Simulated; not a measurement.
Program: an electronic-structure code. Geometries: PBE0-D4/def2-TZVP. ΔE: electronic, gas phase. CBS: MP2 limit from def2 TZ/QZ plus the TZ coupled-cluster correction, frozen cores. This one scheme is used for every species. Functionals use def2-TZVPP. One conformer a species, not always the lowest.

`C[CH2][Al]([Cl])[Cl]` + H₂S → `[SH][Al]([Cl])[Cl]` + `CC`  (ligand exchange at the Al–C bond)

`C[CH2][Al]([Cl])[Cl]`:

Z-matrix (Å, degrees):
```
C
C 1 1.527
H 1 1.092 2 111.7
H 1 1.093 2 111.5 3 -120.2
H 1 1.092 2 111.7 3 119.5
Al 2 1.939 1 115.9 3 -60.0
H 2 1.097 1 110.9 3 62.2
H 2 1.097 1 110.9 3 177.9
Cl 6 2.091 2 121.4 1 179.7
Cl 6 2.092 2 121.8 1 -0.3
```

H₂S:

Z-matrix (Å, degrees):
```
S
H 1 1.341
H 1 1.341 2 92.3
```

`[SH][Al]([Cl])[Cl]`:

Z-matrix (Å, degrees):
```
Al
S 1 2.158
Cl 1 2.080 2 121.1
Cl 1 2.076 2 119.0 3 180.0
H 2 1.345 1 92.1 3 0.0
```

`CC`:

Z-matrix (Å, degrees):
```
C
C 1 1.519
H 1 1.093 2 111.4
H 1 1.093 2 111.4 3 120.0
H 1 1.093 2 111.4 3 -120.0
H 2 1.093 1 111.4 3 180.0
H 2 1.093 1 111.4 3 -60.0
H 2 1.093 1 111.4 3 60.0
```

```tsv
level	ΔE (eV)
LDA (SPW92)	-1.14
r2SCANh-D4	-1.24
ωB97M-V	-1.17
PBE-QIDH	-1.24
revPBE	-1.21
MP2/def2-SVP	-1.23
HF/def2-QZVPP	-1.29
MP2/CBS(def2)	-1.24
```

(1) What does CCSD(T)/CBS give? (Estimate.)

Largest T1 diagnostic among the species: 0.009.

## Answers

(1) Computed: -1.21 eV. The listed levels differ from it by 0.07, -0.03, 0.04, -0.03, 0.00, -0.02, -0.08, -0.03 eV.

In def2-TZVPP, CCSD(T) changes the Hartree–Fock value by +0.11 eV (the triples alone add +0.00 eV) and MP2 changes it by +0.07 eV. From PBE to PBE0 (25 % exact exchange), in def2-TZVPP and without D4, ΔE moves by −0.03 eV.

CCSD(T)/CBS has its own doubt, a few kJ/mol and more with outer-core shells, so smaller differences from it don't rank the levels.

Wall-clock times of runs on species here (3 to 10 atoms): CCSD(T)/def2-SVP single point (4 runs), 0.15 to 3.4 s each on 2 to 4 threads; B97M-V/def2-TZVPP single point (4 runs), 0.55 to 8.5 s each on 2 to 4 threads; CCSD(T)/def2-TZVPP single point (4 runs), 0.3 to 91 s each on 2 to 4 threads; CCSD(T)/def2-QZVPP single point (2 runs), 8 s to 4.8 min each on 2 threads. They ran on Arm Neoverse V2 or Intel Xeon Platinum 8259CL (where recorded). Some hosts were shared with other jobs. The program was a development build.
